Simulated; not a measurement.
Molecular dynamics of CH$_{8}$BNO

input.yaml

```yaml
crystal:
  periodic: [false, false, false]
  atoms:
    - { symbol: B, position_ang: [-0.248596, 0.133577, 0.367916] }
    - { symbol: "N", position_ang: [0.255477, 0.112654, 1.866157] }
    - { symbol: H, position_ang: [-0.33626, -0.328405, 2.542055] }
    - { symbol: H, position_ang: [1.205373, -0.161813, 2.023127] }
    - { symbol: H, position_ang: [0.566114, -0.228318, -0.430543] }
    - { symbol: H, position_ang: [-1.366866, -0.289801, 0.24645] }
    - { symbol: O, position_ang: [-0.278793, 1.73044, 0.438273] }
    - { symbol: C, position_ang: [-1.461221, 2.450474, 0.207681] }
    - { symbol: H, position_ang: [-1.733463, 2.362407, -0.835697] }
    - { symbol: H, position_ang: [-2.278847, 2.074981, 0.814958] }
    - { symbol: H, position_ang: [-1.288098, 3.493312, 0.441126] }
    - { symbol: H, position_ang: [0.026678, 1.366095, 1.514698] }
basis:
  gaussian: { orbitals: "6-31G*" }
hamiltonian:
  xc: hf
md:
  timestep: 0.5
  n_steps: 200
  ensemble: nve
  temperature: 300.0
  initial_velocities: maxwell_boltzmann
  seed: 8176
```

Run as:

```bash
$ dft run input.yaml --threads 1 --pin off --max-ram 2048MiB --backend cpu --events-out ev --progress --plain --runs-dir out
```

It starts at the highest image of a converged band. Of that band: Neighbouring images differ by up to 1.5 eV, so the band resolves the path poorly. A vibrational analysis at the climbing image gives one clearly imaginary mode, 1840i cm⁻¹: a first-order saddle point.

Output, in part (one step line in 7, the closing report, with atoms numbered from 0):

```
md step     0: t =     0.00 fs  T =   300.0 K  F+E_penalty+E_count = -5346.63628750 eV  E_kin = 0.387780 eV  conserved = -5346.24850750 eV  (32 SCF iters)
md step     7: t =     3.50 fs  T =   123.1 K  F+E_penalty+E_count = -5346.40502542 eV  E_kin = 0.159118 eV  conserved = -5346.24590786 eV  (32 SCF iters)
md step    14: t =     7.00 fs  T =   246.4 K  F+E_penalty+E_count = -5346.56488962 eV  E_kin = 0.318456 eV  conserved = -5346.24643394 eV  (32 SCF iters)
md step    21: t =    10.50 fs  T =   719.8 K  F+E_penalty+E_count = -5347.18016922 eV  E_kin = 0.930436 eV  conserved = -5346.24973349 eV  (31 SCF iters)
md step    28: t =    14.00 fs  T =   910.8 K  F+E_penalty+E_count = -5347.42806336 eV  E_kin = 1.177237 eV  conserved = -5346.25082586 eV  (31 SCF iters)
md step    35: t =    17.50 fs  T =   771.0 K  F+E_penalty+E_count = -5347.24259458 eV  E_kin = 0.996549 eV  conserved = -5346.24604551 eV  (31 SCF iters)
md step    42: t =    21.00 fs  T =   933.3 K  F+E_penalty+E_count = -5347.45449790 eV  E_kin = 1.206346 eV  conserved = -5346.24815202 eV  (33 SCF iters)
md step    49: t =    24.50 fs  T =   816.7 K  F+E_penalty+E_count = -5347.30351811 eV  E_kin = 1.055630 eV  conserved = -5346.24788861 eV  (31 SCF iters)
md step    56: t =    28.00 fs  T =   992.4 K  F+E_penalty+E_count = -5347.53350966 eV  E_kin = 1.282763 eV  conserved = -5346.25074649 eV  (30 SCF iters)
md step    63: t =    31.50 fs  T =   931.1 K  F+E_penalty+E_count = -5347.45451256 eV  E_kin = 1.203584 eV  conserved = -5346.25092865 eV  (31 SCF iters)
md step    70: t =    35.00 fs  T =   687.1 K  F+E_penalty+E_count = -5347.13316335 eV  E_kin = 0.888095 eV  conserved = -5346.24506797 eV  (32 SCF iters)
md step    77: t =    38.50 fs  T =  1000.1 K  F+E_penalty+E_count = -5347.54266277 eV  E_kin = 1.292746 eV  conserved = -5346.24991698 eV  (31 SCF iters)
md step    84: t =    42.00 fs  T =   772.5 K  F+E_penalty+E_count = -5347.24777092 eV  E_kin = 0.998542 eV  conserved = -5346.24922844 eV  (31 SCF iters)
md step    91: t =    45.50 fs  T =   651.8 K  F+E_penalty+E_count = -5347.09143636 eV  E_kin = 0.842554 eV  conserved = -5346.24888237 eV  (31 SCF iters)
md step    98: t =    49.00 fs  T =   800.9 K  F+E_penalty+E_count = -5347.28311685 eV  E_kin = 1.035288 eV  conserved = -5346.24782911 eV  (32 SCF iters)
md step   105: t =    52.50 fs  T =   703.6 K  F+E_penalty+E_count = -5347.15633786 eV  E_kin = 0.909523 eV  conserved = -5346.24681448 eV  (32 SCF iters)
md step   112: t =    56.00 fs  T =   671.6 K  F+E_penalty+E_count = -5347.11875732 eV  E_kin = 0.868137 eV  conserved = -5346.25062043 eV  (31 SCF iters)
md step   119: t =    59.50 fs  T =   779.0 K  F+E_penalty+E_count = -5347.25943224 eV  E_kin = 1.006997 eV  conserved = -5346.25243501 eV  (31 SCF iters)
md step   126: t =    63.00 fs  T =   675.1 K  F+E_penalty+E_count = -5347.12077298 eV  E_kin = 0.872646 eV  conserved = -5346.24812723 eV  (32 SCF iters)
md step   133: t =    66.50 fs  T =   963.1 K  F+E_penalty+E_count = -5347.49397256 eV  E_kin = 1.244849 eV  conserved = -5346.24912367 eV  (31 SCF iters)
md step   140: t =    70.00 fs  T =   699.3 K  F+E_penalty+E_count = -5347.14981799 eV  E_kin = 0.903951 eV  conserved = -5346.24586665 eV  (33 SCF iters)
md step   147: t =    73.50 fs  T =   789.1 K  F+E_penalty+E_count = -5347.27064831 eV  E_kin = 1.020025 eV  conserved = -5346.25062351 eV  (32 SCF iters)
md step   154: t =    77.00 fs  T =  1065.3 K  F+E_penalty+E_count = -5347.63166301 eV  E_kin = 1.376982 eV  conserved = -5346.25468061 eV  (32 SCF iters)
md step   161: t =    80.50 fs  T =   602.2 K  F+E_penalty+E_count = -5347.02283875 eV  E_kin = 0.778468 eV  conserved = -5346.24437120 eV  (33 SCF iters)
md step   168: t =    84.00 fs  T =   940.4 K  F+E_penalty+E_count = -5347.46214461 eV  E_kin = 1.215565 eV  conserved = -5346.24657936 eV  (33 SCF iters)
md step   175: t =    87.50 fs  T =   809.2 K  F+E_penalty+E_count = -5347.29211728 eV  E_kin = 1.045929 eV  conserved = -5346.24618876 eV  (33 SCF iters)
md step   182: t =    91.00 fs  T =   829.2 K  F+E_penalty+E_count = -5347.32319757 eV  E_kin = 1.071839 eV  conserved = -5346.25135874 eV  (32 SCF iters)
md step   189: t =    94.50 fs  T =   945.8 K  F+E_penalty+E_count = -5347.47481263 eV  E_kin = 1.222521 eV  conserved = -5346.25229138 eV  (32 SCF iters)
md step   196: t =    98.00 fs  T =   809.4 K  F+E_penalty+E_count = -5347.29296750 eV  E_kin = 1.046222 eV  conserved = -5346.24674555 eV  (33 SCF iters)
md step   200: t =   100.00 fs  T =   905.8 K  F+E_penalty+E_count = -5347.42071321 eV  E_kin = 1.170887 eV  conserved = -5346.24982640 eV  (33 SCF iters)
Total energy: -5347.42071321 eV, -196.5140865986 hartree
Atom 0 at    -0.700232     0.506198    -0.107807 Å, force     2.195936     1.900113    -0.440379 eV/Å
Atom 1 at     0.809325    -0.482395     2.909455 Å, force     3.130406     1.061655    -0.071598 eV/Å
Atom 2 at     1.409083    -0.735431     2.112746 Å, force    -1.743349    -0.776252     0.141196 eV/Å
Atom 3 at     1.632088    -0.174357     3.459610 Å, force    -1.639014     0.135318     0.394591 eV/Å
Atom 4 at     0.274289    -0.044443    -0.337530 Å, force     1.125604    -1.053534    -0.252106 eV/Å
Atom 5 at    -1.635437    -0.033737     0.092975 Å, force    -2.838974    -1.133659     0.624201 eV/Å
Atom 6 at    -0.538500     1.830366    -0.176591 Å, force     0.113331     0.295418    -0.097752 eV/Å
Atom 7 at    -1.516743     2.791426     0.020034 Å, force    -1.134492    -0.131790    -0.643626 eV/Å
Atom 8 at    -1.582235     3.471367    -0.828305 Å, force     0.329368    -0.189163     0.040092 eV/Å
Atom 9 at    -2.496128     2.334473     0.121354 Å, force    -0.043505    -0.022297     0.140762 eV/Å
Atom 10 at    -1.316651     3.366979     0.891407 Å, force     0.290843     0.326721     0.654583 eV/Å
Atom 11 at     0.440532    -1.272460     3.403252 Å, force     0.213847    -0.412531    -0.489964 eV/Å
Dipole moment:     0.028088    -0.121106     0.199795 e Å
```

The run went to its last step. The conserved energy stayed within 0.52 meV per atom of its start (net change -0.11 meV per atom), so the integration is sound. The kinetic energy rose, since the run started high on the potential surface and went downhill. It ends in pieces (CH5BO + H3N), so much of that is their flight and rotation, not heat. A run of 0.1 ps of so small a system gives no equilibrium averages. The orbitals stay closed-shell, which can raise the energy where a bond breaks towards radicals; this wasn't checked here.

Between its relaxed ends the band would form B1–O7, N2–H12 and break O7–H12. These pairs go: B1–O7 1.60 → 1.34 Å, N2–H12 1.32 → 1.00 Å, O7–H12 1.18 → 4.84 Å. In the last frame they stand as after the step (other bonds may differ from the relaxed reactants and products). Also parted: B1–N2 1.58 → 3.52 Å. It ends as CH5BO + H3N. Pairs count as bonded within 1.25 times the sum of covalent radii (0.12 Å more for H–H).

Last frame:

```xyz
12
Properties=species:S:1:pos:R:3
B -0.700 0.506 -0.108
N 0.809 -0.482 2.909
H 1.409 -0.735 2.113
H 1.632 -0.174 3.460
H 0.274 -0.044 -0.338
H -1.635 -0.034 0.093
O -0.538 1.830 -0.177
C -1.517 2.791 0.020
H -1.582 3.471 -0.828
H -2.496 2.334 0.121
H -1.317 3.367 0.891
H 0.441 -1.272 3.403
```

Time of the run: 3.2 min on 1 thread of Arm Neoverse V2 (shared host), peak memory 0.15 GiB.
